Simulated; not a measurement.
Values are calculated unless marked as measured or tabulated.
Ionisation ladder of mercury, from Hg to Hg10+. Each ion is in the ground configuration listed by NIST, and IE = E(next ion) - E(this ion). Level of theory: scalar-relativistic Kohn-Sham, r2SCAN, spin-polarised, spherical densities, finite nucleus; open shells are filled with parallel spins first (spin-orbit coupling, left out, can overturn this in heavy ions); meta-GGA in the generalised Kohn-Sham scheme; Fermi nuclear charge, rms radius 5.4648 fm (a radial shooting solver on a logarithmic mesh with Libxc functionals).

species       configuration  E (hartree)  IE, Delta-SCF (eV)  IE, NIST (eV)    kind  error (eV)
Hg                     [Hg]  -19620.2429              10.370         10.438    exp.      -0.067
Hg+      [Xe] 4f14 5d10 6s1  -19619.8618              19.091         18.757    exp.      +0.334
Hg2+         [Xe] 4f14 5d10  -19619.1602              35.578          34.49    exp.      +1.088
Hg3+          [Xe] 4f14 5d9  -19617.8528              49.293           48.6    exp.      +0.743
Hg4+          [Xe] 4f14 5d8  -19616.0413              63.837           61.2    exp.      +2.637
Hg5+          [Xe] 4f14 5d7  -19613.6953              79.044           76.6    exp.      +2.444
Hg6+          [Xe] 4f14 5d6  -19610.7905              94.658             93    exp.      +1.658
Hg7+          [Xe] 4f14 5d5  -19607.3119              117.91            114  theory        +4.0
Hg8+          [Xe] 4f14 5d4  -19602.9789              135.59            134  theory        +1.6
Hg9+          [Xe] 4f14 5d3  -19597.9960              153.76            153  theory        +0.8
Hg10+         [Xe] 4f14 5d2  -19592.3455              172.32            173  theory        -0.7

Reference values: NIST Atomic Spectra Database (exp. = measured, semi-emp. = semi-empirical, theory = theoretical value adopted there). Errors are taken from the NIST values before rounding. The ionisation energy per charge of the ion left behind rises most, in proportion, at Hg2+ ([Xe] 4f14 5d10), from 9.546 to 11.859 eV. Against the entries that are not theoretical the mean signed error is +2.2 % and the largest +4.3 %. Open shells are spherical and high-spin; term and fine-structure splittings are not resolved. Spin-orbit splitting is averaged out at the scalar-relativistic level.

Run times: 12 timed runs behind this needed 0.2 to 3.5 s of wall time each (median 0.24 s), on one thread (processor not recorded).
